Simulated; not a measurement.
Results of a calculation; reference values are marked as such.
Cm V, configuration [Rn] 5f6.

Level of theory: Dirac Kohn-Sham, AM05, spin-unpolarised, spherical densities, finite nucleus; open shells are shared between the two j in proportion to 2j + 1; Fermi nuclear charge, rms radius 5.8153 fm (a radial shooting solver on a logarithmic mesh with Libxc functionals).

Energy parts (eV):
total: -852313.06
kinetic: 1067431.82
electron-nucleus: -2218102.94
Hartree: 312019.96
exchange-correlation: -13661.90

Orbitals (lengths in bohr, moments of r in powers of bohr; r(max) is where P^2 peaks; r(90%) holds 90 % of the orbital's charge):
orbital     occ.  eigenvalue (eV)       <r^4>    r(max)  r(90%)      <r^2>
1s1/2          2        -128315.9   1.563e-07  0.007517  0.0238  0.0002322
2s1/2          2        -24399.26  0.00002073   0.04549  0.0840   0.003393
2p1/2          2        -23597.99  0.00001166   0.03202  0.0725   0.002311
2p3/2          4        -18864.59  0.00002370   0.04149  0.0868   0.003470
3s1/2          2        -6276.544   0.0007359    0.1287   0.204    0.02198
3p1/2          2        -5903.798   0.0006172    0.1187   0.196    0.01963
3p3/2          4        -4801.124    0.001034    0.1374   0.223    0.02570
3d3/2          4        -4206.731   0.0006464    0.1052   0.199    0.01917
3d5/2          6        -3988.347   0.0007473    0.1102   0.206    0.02077
4s1/2          2        -1670.832     0.01462    0.2857   0.428     0.1010
4p1/2          2        -1499.314     0.01468    0.2810   0.430     0.1001
4p3/2          4        -1205.386     0.02333    0.3169   0.482     0.1267
4d3/2          4        -931.5510     0.02383    0.3039   0.487     0.1246
4d5/2          6        -878.2605     0.02700    0.3140   0.502     0.1328
4f5/2          6        -517.3794     0.02667    0.2640   0.501     0.1232
4f7/2          8        -502.9838     0.02831    0.2684   0.509     0.1271
5s1/2          2        -412.4900      0.2481    0.5863   0.866     0.4212
5p1/2          2        -343.2952      0.2907    0.6001   0.902     0.4521
5p3/2          4        -269.5841      0.4662    0.6729    1.01     0.5722
5d3/2          4        -167.5856      0.7412    0.7184    1.14     0.7034
5d5/2          6        -156.5251      0.8507    0.7416    1.18     0.7530
5f5/2    2.57143         -46.7437       4.375    0.9008    1.78      1.534
5f7/2    3.42857         -45.2075       4.806    0.9176    1.82      1.606
6s1/2          2         -94.4090       5.401     1.226    1.87      1.955
6p1/2          2         -73.1911       8.047     1.323    2.07      2.363
6p3/2          4         -60.0226       13.61     1.509    2.36      3.077

The highest occupied level is 5f7/2 at -45.207 eV. For comparison, the ionisation energy in NIST's Atomic Spectra Database is 51 eV (theoretical). In exact Kohn-Sham theory the highest level is minus the ionisation energy, but local and semilocal functionals leave it too shallow, through self-interaction and a potential that decays too fast; potentials with the right tail come closer.

Run on one thread of a shared host, so times are rough (Arm Neoverse V2): 0.19 s of CPU time, 0.19 s wall, 15 iterations on 2228 mesh points.

Beside tabulated values, note that spin-unpolarised runs miss the spin-polarisation part of the exchange energy of open shells.
